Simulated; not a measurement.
The lawrencium ion Lr5+, 98 electrons, occupied as [Rn] 5f12. All-electron calculation, scalar-relativistic Kohn-Sham, PBEsol, spin-polarised, spherical densities, finite nucleus; open shells are filled with parallel spins first (spin-orbit coupling, left out, can overturn this in heavy ions); Fermi nuclear charge, rms radius 5.95 fm (estimated from 0.836 A^(1/3) + 0.57 fm). Program: a radial shooting solver on a logarithmic mesh with Libxc functionals.

Unscreened Slater integrals over Kohn-Sham orbitals (cm^-1). They are taken over the spin-up orbitals. Empty in this configuration: 6d.

| integral | value |
|---|---|
| F0(5f,5f) | 215140 |
| F2(5f,5f) | 108430 |
| F4(5f,5f) | 71504 |
| F6(5f,5f) | 52785 |
| F0(5f,6p) | 162210 |
| F2(5f,6p) | 69053 |
| G2(5f,6p) | 39468 |
| G4(5f,6p) | 30245 |
| F0(5f,6s) | 187700 |
| G3(5f,6s) | 54569 |
| F0(5f,6d) | 127520 |
| F2(5f,6d) | 42035 |
| F4(5f,6d) | 22035 |
| G1(5f,6d) | 18476 |
| G3(5f,6d) | 15523 |
| G5(5f,6d) | 12210 |
| F0(6p,6p) | 140940 |
| F2(6p,6p) | 77722 |
| F0(6p,6s) | 153650 |
| G1(6p,6s) | 93975 |
| F0(6p,6d) | 117800 |
| F2(6p,6d) | 59388 |
| G1(6p,6d) | 66805 |
| G3(6p,6d) | 42460 |
| F0(6s,6s) | 172820 |
| F0(6s,6d) | 123690 |
| G2(6s,6d) | 33287 |
| F0(6d,6d) | 104660 |
| F2(6d,6d) | 57290 |
| F4(6d,6d) | 38932 |

Derived for the open shells (J is the average intra-shell exchange parameter used in DFT+U). 5f: F4/F2 = 0.659, F6/F2 = 0.487, J = (286 F2 + 195 F4 + 250 F6)/6435 = 9037 cm^-1.

Timing: the calculation behind this took 0.34 s of wall time on one thread (processor not recorded).
